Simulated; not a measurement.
All-electron atom: neutral iron in [Ar] 3d6 4s2 (the NIST ground configuration). Method: non-relativistic Kohn-Sham, BLYP, spin-polarised, spherical densities, point nucleus; open shells are filled with parallel spins first; computed with a radial shooting solver on a logarithmic mesh with Libxc functionals.

Normalised radial functions P(r) = r R(r), r in bohr:

r	3d down	4s up
0.006094	0.0000	0.0404
0.009387	0.0001	0.0569
0.01446	0.0004	0.0759
0.02227	0.0014	0.0925
0.03431	0.0045	0.0952
0.05285	0.0142	0.0657
0.0814	0.0417	-0.0117
0.1254	0.1108	-0.1189
0.1947	0.2606	-0.1673
0.2999	0.5025	-0.0397
0.4619	0.7690	0.2056
0.7115	0.8962	0.2525
1.096	0.7789	-0.0820
1.688	0.5239	-0.5043
2.6	0.2775	-0.6243
4.005	0.1081	-0.4081
6.169	0.0261	-0.1395
9.503	0.0030	-0.0202
14.64	0.0001	-0.0009

3d down: eigenvalue -5.442 eV, 0 radial nodes, <r> = 1.21 bohr, 90 % of the charge inside 2.19 bohr. 4s up: eigenvalue -5.386 eV, 3 radial nodes at r = 0.0773, 0.323, 1.01 bohr, <r> = 2.96 bohr, 90 % of the charge inside 4.55 bohr.

The run behind this took 0.19 s (wall time) on one thread (processor not recorded).
